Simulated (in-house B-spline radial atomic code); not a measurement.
Whole-atom quantities along the 70-electron series, configuration [Xe] 4f14 5d2. Computed with a radial B-spline atomic code at the basis-set limit: non-relativistic Hartree-Fock, average of the configuration, point nuclei.

This level leaves out relativity, spin-orbit splitting included, which matters for heavy ions.

| ion | Z | E/Z² (Eh) | Σ<r²> (bohr²) | n(0)/Z³ (bohr⁻³) | Lamb diamagnetic shielding (ppm) | repulsion over attraction |
| --- | --- | --- | --- | --- | --- | --- |
| Np23+ | 93 | -3.0221 | 10.699 | 0.72205 | 11565.8 | 0.13731 |
| Pu24+ | 94 | -3.0323 | 10.285 | 0.72233 | 11715.5 | 0.13626 |
| Am25+ | 95 | -3.0424 | 9.897 | 0.72261 | 11865.2 | 0.13521 |
| Cm26+ | 96 | -3.0524 | 9.5316 | 0.72288 | 12014.8 | 0.13418 |
| Bk27+ | 97 | -3.0621 | 9.1875 | 0.72315 | 12164.5 | 0.13315 |
| Cf28+ | 98 | -3.0718 | 8.8628 | 0.72341 | 12314.1 | 0.13214 |
| Es29+ | 99 | -3.0812 | 8.556 | 0.72367 | 12463.7 | 0.13113 |
| Fm30+ | 100 | -3.0906 | 8.2658 | 0.72393 | 12613.2 | 0.13014 |
| Md31+ | 101 | -3.0997 | 7.9909 | 0.72418 | 12762.8 | 0.12916 |
| No32+ | 102 | -3.1088 | 7.7301 | 0.72443 | 12912.3 | 0.12819 |
| Lr33+ | 103 | -3.1177 | 7.4826 | 0.72467 | 13061.8 | 0.12723 |
| Rf34+ | 104 | -3.1264 | 7.2474 | 0.72491 | 13211.3 | 0.12628 |
| Db35+ | 105 | -3.135 | 7.0236 | 0.72515 | 13360.7 | 0.12534 |

(1) With what power of Z does the column «Σ<r²> (bohr²)» change over this range?

Results:

(1) A fit of the logarithm of its size against log Z from Z = 93 to 105 has slope -3.46. Unscreened non-relativistic hydrogenic orbitals would give -2.

Run times: 13 timed runs behind this took 0.07 to 0.26 s of wall time each (median 0.12 s), on one thread (processor not recorded).
